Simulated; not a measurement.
Isolated molecules relaxed with PBE0-D4/def2-TZVP; ΔE leaves out vibrations. CBS: MP2 limit from def2 TZ/QZ plus the TZ coupled-cluster correction, frozen cores. Elements past krypton have def2 core potentials. For Ga, Hf outer-core shells are correlated without core-valence functions, which leaves a few kJ/mol of doubt a bond. Scalar relativity is left out up to krypton. One conformer a species, not always the lowest.

`C[O][Hf]([Cl])([Cl])[Cl]` + `C[O][Ga]([OH])[SH]` → `C[O][Ga]([SH])[O]C` + `[OH][Hf]([Cl])([Cl])[Cl]`  (substitution at a C–O bond)

```
                   species  CCSD(T)/CBS(def2) energy (Eh)
`C[O][Hf]([Cl])([Cl])[Cl]`                    -1542.56298
      `C[O][Ga]([OH])[SH]`                    -2513.21158
      `C[O][Ga]([SH])[O]C`                    -2552.44868
`[OH][Hf]([Cl])([Cl])[Cl]`                    -1503.31799
```

Problem. Work out ΔE.

Solution. ΔE = (-2552.44868) + (-1503.31799) − (-1542.56298) − (-2513.21158) = 0.00789 Eh = +5.0 kcal/mol.

Largest T1 diagnostic among the species: 0.014.

Wall-clock time of a run on species here: PBE0-D4/def2-TZVP vibrational analysis, 1.7 min. It ran on 4 threads of Arm Neoverse V1. Shared host; development build.
